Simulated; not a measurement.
The numbers below are computed, except where a source is named.
Rh+, 44 electrons, occupied as [Ar] 3d10 4p6 4d8 5p2 (not the ground configuration). Level of theory: Dirac Kohn-Sham, B86b exchange with PBE correlation, spin-unpolarised, spherical densities, finite nucleus; open shells fill j = l - 1/2 first; Fermi nuclear charge, rms radius 4.4945 fm (a radial shooting solver on a logarithmic mesh with Libxc functionals).

Normalised radial functions P(r) = r R(r) (large component), r in bohr:

| r | 5p3/2 |
|---|---|
| 0.004131 | 0.0021 |
| 0.00551 | 0.0036 |
| 0.007408 | 0.0062 |
| 0.00988 | 0.0104 |
| 0.01328 | 0.0173 |
| 0.01772 | 0.0276 |
| 0.02382 | 0.0430 |
| 0.03177 | 0.0631 |
| 0.04271 | 0.0871 |
| 0.05697 | 0.1081 |
| 0.07599 | 0.1153 |
| 0.1022 | 0.0913 |
| 0.1363 | 0.0255 |
| 0.1832 | -0.0758 |
| 0.2443 | -0.1606 |
| 0.3285 | -0.1598 |
| 0.4381 | -0.0337 |
| 0.5891 | 0.1662 |
| 0.7857 | 0.2823 |
| 1.048 | 0.1935 |
| 1.409 | -0.0953 |
| 1.879 | -0.4121 |
| 2.526 | -0.6027 |
| 3.37 | -0.5812 |
| 4.53 | -0.3893 |
| 6.042 | -0.1787 |
| 8.124 | -0.0493 |
| 10.84 | -0.0076 |

5p3/2 (empty): eigenvalue -9.232 eV, 3 radial nodes at r = 0.148, 0.462, 1.29 bohr, <r> = 3.31 bohr, 90 % of the charge inside 4.89 bohr.

Run time: the calculation behind this took 0.17 s (wall time) on one thread of Arm Neoverse N1. The host was shared with other jobs.
